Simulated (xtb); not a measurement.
In(Me)2(PH2) (C₂H₈InP), SMILES [CH3][In]([CH3])[PH2]. All values are semi-empirical tight-binding results from xtb (GFN2-xTB unless named), good for trends rather than for accurate numbers. Geometry: GFN2-xTB. The structure was generated by enumeration; whether it is a known compound was not checked. Other conformers were not sampled.

For metal compounds this method's bond lengths and energies can be far off.

Computed properties:
- orbital gap: 2.97 eV
- zero-point energy: 52.2 kcal/mol
- G − E(el) at 298.15 K (modified RRHO): 29.3 kcal/mol
